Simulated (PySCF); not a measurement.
Lowest empty level (eV) of eight silicon and germanium compounds: PBE beside CAM-B3LYP, computed with PySCF for isolated molecules in the bases named; differences from unrounded values. The eight are the first of their class met in an unordered collection, after screening for sound electronic states; none was chosen by its value. Each molecule has one DFT geometry for both levels.

| molecule | basis | CAM-B3LYP | PBE | difference |
|---|---|---|---|---|
| Si(Me)(OH)3 (CH6O3Si), SMILES O[Si](C)(O)O | def2-TZVP | 1.31 | -0.29 | -1.60 |
| C2H7ClSi3, SMILES C1=C[Si@@H](Cl)[SiH2][SiH2]1 | def2-TZVP | -0.16 | -2.29 | -2.13 |
| C2H6OSi2, SMILES C1=C[SiH2]O[SiH2]1 | def2-TZVP | 0.24 | -1.93 | -2.17 |
| Ge(F)(Cl)(OH)2 (ClFGeH2O2), SMILES [Cl][Ge]([OH])([F])[OH] | def2-TZVP | -0.17 | -2.18 | -2.02 |
| H₄O₂S₂Si, SMILES [Si](S)(S)(O)O | def2-TZVP | 1.04 | [?] | [?] |
| Si(Cl)(Me)(OH)2 (CH₅ClO₂Si), SMILES C[Si](O)(O)Cl | def2-TZVP | 1.37 | [?] | [?] |
| C2H7FSi3, SMILES F[SiH2]C#C[SiH2][SiH3] | def2-TZVP | -0.33 | -2.30 | -1.96 |
| CH7FOSi2, SMILES F[SiH2]O[SiH2]C | def2-TZVP | 1.29 | [?] | [?] |

Problem. Some entries are withheld; supply them. (The exact figures need the calculation; the answer reports its results.)

Solution. 
- Si(Cl)(Me)(OH)2 (CH₅ClO₂Si), SMILES C[Si](O)(O)Cl, PBE: -0.30
- Si(Cl)(Me)(OH)2 (CH₅ClO₂Si), SMILES C[Si](O)(O)Cl, difference: -1.66
- H₄O₂S₂Si, SMILES [Si](S)(S)(O)O, PBE: -0.75
- H₄O₂S₂Si, SMILES [Si](S)(S)(O)O, difference: -1.79
- CH7FOSi2, SMILES F[SiH2]O[SiH2]C, PBE: -0.59
- CH7FOSi2, SMILES F[SiH2]O[SiH2]C, difference: -1.87

PBE lies below CAM-B3LYP in 8 and above it in 0 of the eight; the mean signed difference is -1.90 and the largest -2.17 eV.
